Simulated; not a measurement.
Basis-set extrapolation for CH$_{8}$OSi$_{3}$, SMILES `[SiH3][SiH]1OC[SiH2]1` (PBE0-D4/def2-TZVP geometry, frozen core). Multiplicity 1, RHF reference.

```
                      def2-TZVPP   def2-QZVPP
                 HF  -984.258680  -984.290905
    MP2 correlation    -0.770337    -0.827586
CCSD(T) correlation    -0.868855      not run
```

Energies in hartree. Use E(X) = E(∞) + A·exp(−7.88·√X) for Hartree–Fock and E(X) = E(∞) + B·X^(−2.97) for correlation, with X = 3 and 4, and add CCSD(T) minus MP2 of the smaller set to the MP2 limit.

Question: What is the CCSD(T) energy at the basis-set limit?

Answer: HF limit: -984.290905 + (-0.032225) × 0.13774 = -984.29534. MP2 limit: -0.827586 + (-0.057249) × 0.74074 = -0.86999. Higher-order term: -0.868855 − (-0.770337) = -0.09852. Total: -985.26385 hartree, 357.9 kJ/mol below CCSD(T)/def2-TZVPP.

Wall-clock times of runs on this molecule (13 atoms): PBE0-D4/def2-TZVPP single point, 4.8 s; CCSD(T)/def2-TZVPP single point, 4.7 min. They ran on 4 threads of Arm Neoverse V1. The hosts were shared, so the times are rough. The program was a development build.
